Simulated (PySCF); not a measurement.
A GIAO shielding run with PySCF (density fitting, non-relativistic, gas phase) on SMILES CCC[C@@H](F)[SiH2]O, C4H11FOSi:

```
$ OMP_NUM_THREADS=1 python probes_run.py task.json out

{"job": {"kind": "nmr", "xc": "PBE0", "basis": "pcSseg-1"}, "charge": 0, "multiplicity": 1}
C     -2.656355    -0.308973     0.805908
C     -1.614286     0.403040    -0.046989
C     -0.235046    -0.241945     0.085789
C      0.821800     0.453575    -0.760035
F      0.982256     1.764791    -0.286535
Si     2.562329    -0.368028    -0.692697
O      3.150190    -0.236691     0.810580
H     -2.743372    -1.352387     0.508905
H     -3.629492     0.162962     0.692103
H     -2.379980    -0.273697     1.857505
H     -1.548426     1.451160     0.252275
H     -1.922076     0.375767    -1.095463
H     -0.283905    -1.286823    -0.227143
H      0.078095    -0.218698     1.132114
H      0.455413     0.573155    -1.784856
H      3.408152     0.326879    -1.661259
H      2.450917    -1.803918    -0.894616
H      3.095026     0.586147     1.292758
```

Hardware: 1 thread of an Arm Neoverse N1, shared host. The job also computes population analyses, field gradients.

(1) How large is the calculation?

(2) How long does it take, and how much memory does it need?

Results:

(1) 66 electrons, 181 basis functions and 961 auxiliary functions.

(2) 59 s of wall time, with 12 SCF cycles and 4 response iterations; peak memory 0.82 GiB. Times on a shared host scatter by some tens of per cent.
